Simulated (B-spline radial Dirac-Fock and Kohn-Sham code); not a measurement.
## The M4-N67N67 Auger spectrum of Fm

System: the Fm atom, 1s2 2s2 2p6 3s2 3p6 3d10 4s2 4p6 4d10 4f14 5s2 5p6 5d10 5f14 6s2 6p6 (not the ground configuration).

The run's input, task.json:

```json
{"items": [{
  "Z": 100,
  "q": 0,
  "cfg": [[1, 0, 2], [2, 0, 2], [2, 1, 6], [3, 0, 2], [3, 1, 6], [3, 2, 10], [4, 0, 2], [4, 1, 6], [4, 2, 10], [4, 3, 14], [5, 0, 2], [5, 1, 6], [5, 2, 10], [5, 3, 14], [6, 0, 2], [6, 1, 6]],
  "A": 257,
  "rrms": 5.8852,
  "do": ["binding", "quiet", "double"]
}]}
```

Launch: `python xray_run.py task.json out`

Method: multi-electron Dirac-Fock with separately optimised hole states, Breit and Lamb-shift corrections added in first order. Computed with an atomic code on a B-spline grid. The two-hole levels come from diagonalising the Coulomb interaction among the jj configurations; intensities are independent-particle Coulomb rates. Kinetic energies are from the vacuum level. Electron correlation is not included.

```tsv
kinetic energy (eV)	J	leading jj holes (weight)	leading LS term (weight)
3529.8	0	N6N6 (0.96)	¹S0 (0.63)
3543.5	2	N6N6 (0.96)	¹D2 (0.46)
3549.2	4	N6N6 (0.99)	³H4 (0.68)
3556.4	1	N6N7 (1.00)	³P1 (1.00)
3558.3	6	N6N7 (0.98)	¹I6 (0.94)
3560.1	2	N6N7 (0.94)	³P2 (0.58)
3565.8	3	N6N7 (1.00)	³F3 (1.00)
3566.2	4	N6N7 (1.00)	¹G4 (0.36)
3567.5	0	N7N7 (0.96)	³P0 (0.63)
3568.3	5	N6N7 (1.00)	³H5 (1.00)
3577.7	2	N7N7 (0.97)	¹D2 (0.53)
3583.9	4	N7N7 (1.00)	³F4 (0.60)
3585.6	6	N7N7 (0.98)	³H6 (0.94)
```

The intensity is shared as follows: 3558.3 eV 50.9 %, 3549.2 eV 20.5 %, 3568.3 eV 11.1 %, 3566.2 eV 7.4 %, 3543.5 eV 4.5 %, 3565.8 eV 2.6 %, 3560.1 eV 0.8 %, 3529.8 eV 0.8 %, 3556.4 eV 0.5 %, 3577.7 eV 0.4 %, 3583.9 eV 0.2 %, 3585.6 eV 0.1 %, 3567.5 eV 0.0 %.

The strongest line, by its leading LS label ¹I6, lies at 3558.3 eV. The mean weight of the leading component is 0.98 in jj and 0.72 in LS coupling, so jj labels describe these levels better.
